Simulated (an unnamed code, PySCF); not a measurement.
HCl4Si2, charge +1, singlet, at a GFN2-xTB geometry (a state made from the parent by changing its charge). Base run: PySCF with CASSCF(4,5)/STO-3G.

The PySCF input:
```python
from pyscf import gto, scf, mcscf
import numpy

mol = gto.M(
    atom='''
Cl    1.88143990   -2.02007277   -0.39352026
Si    1.05641258   -0.25016683   -0.20056535
Cl    2.30046162    1.22281118    0.15883577
Si   -1.34139074   -0.00876887   -0.35851142
Cl   -2.11916911   -0.88681829    1.24606770
Cl   -1.72982048    1.93848480   -0.45675251
H    -1.66980816   -0.69978417   -1.60164724
''',
    basis='sto-3g',
    charge=1,
    verbose=4,
)

mf = scf.RHF(mol)
mf.kernel()
mc = mcscf.CASSCF(mf, 5, 4)
mc.fix_spin_(ss=0.0)
mc.kernel()
occ = numpy.linalg.eigvalsh(mc.fcisolver.make_rdm1(mc.ci, mc.ncas, mc.nelecas))[::-1]
ss = mc.fcisolver.spin_square(mc.ci, mc.ncas, mc.nelecas)[0]
print('natural occupations', occ.round(4), ' <S^2>', round(ss, 4))
```

Programs used: unnamed code, PySCF; a row that names a program was run with it.

Each row names what was changed in the base input (with any setting that the change needs).

```
change                                                ΔE vs base (kcal/mol)       natural occupations  <S^2> of the state        outcome
----------------------------------------------------  ---------------------  ------------------------  ------------------  -------------
base                                                                  0.000  1.98 1.98 0.02 0.01 0.01                0.00      converged
code = unnamed                                                        -0.529                         -                   -      converged
active space = 2 electrons, 2 orbitals                                  [?]                       [?]                0.00      converged
orbitals = fixed (CASCI); correction = SC-NEVPT2                        [?]                       [?]                0.00      converged
correction = SC-NEVPT2                                               -52.84  1.98 1.98 0.02 0.01 0.01                0.00      converged
conv_tol = 1e-5                                                       0.000  1.98 1.98 0.02 0.01 0.01                0.00      converged
active space = 4 electrons, 4 orbitals                                 1.41       1.99 1.98 0.02 0.01                0.00      converged
start = MP2 natural orbitals                                         -0.538  1.98 1.98 0.02 0.01 0.01                0.00      converged
active space = 8 electrons, 9 orbitals                                    -                         -                   -  not converged
code = unnamed; correction = SC-NEVPT2, all electrons                 -53.14                         -                   -      converged
state_average = 2 states                                                [?]                         -                   -      converged
```

**Question.** Complete the blanks.

**Answer.** 
- active space = 2 electrons, 2 orbitals, ΔE vs base (kcal/mol): 7.73
- active space = 2 electrons, 2 orbitals, natural occupations: 1.98 0.02
- orbitals = fixed (CASCI); correction = SC-NEVPT2, ΔE vs base (kcal/mol): -49.70
- orbitals = fixed (CASCI); correction = SC-NEVPT2, natural occupations: 2.00 2.00 0.00 0.00 0.00
- state_average = 2 states, ΔE vs base (kcal/mol): 5.85

Active orbitals are taken around the Fermi level unless the row says otherwise; CASSCF can end in different local minima, and two programs can end on different orbitals. State-averaged rows give the lowest state.
